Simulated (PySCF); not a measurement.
**How methods differ on the excitation energy of Rn⁺**

Rn⁺ [Xe] 4f14 5d10 6s2 6p5 (2P) → Rn⁺ [Xe] 4f14 5d10 6s1 6p6 (2S), as a difference of total energies. Computed with PySCF 2.14 in aug-cc-pwCVTZ-DK3 with one added diffuse shell each of s, d, f type (12s10p9d6f1g, 138 functions), with the spin-free X2C one-electron Hamiltonian (Gaussian nucleus). Correlated levels: valence: [Xe] 4f14 5d10 frozen; valence and next inner shell: [Kr] 4d10 4f14 frozen. The calculations carry no spin-orbit coupling.

| method | excitation energy (cm⁻¹) |
| --- | --- |
| UHF | 138590 |
| LDA | 118760 |
| PBE | 118630 |
| PBE0 | 123790 |
| r2SCAN | 122230 |
| MP2 (valence) | 123960 |
| SCS-MP2 (valence) | 122090 |
| MP2 (valence and next inner shell) | 117970 |
| SCS-MP2 (valence and next inner shell) | 116820 |

A first-order spin-orbit estimate (lowest level to lowest level, LS coupling) adds 1.121 eV.
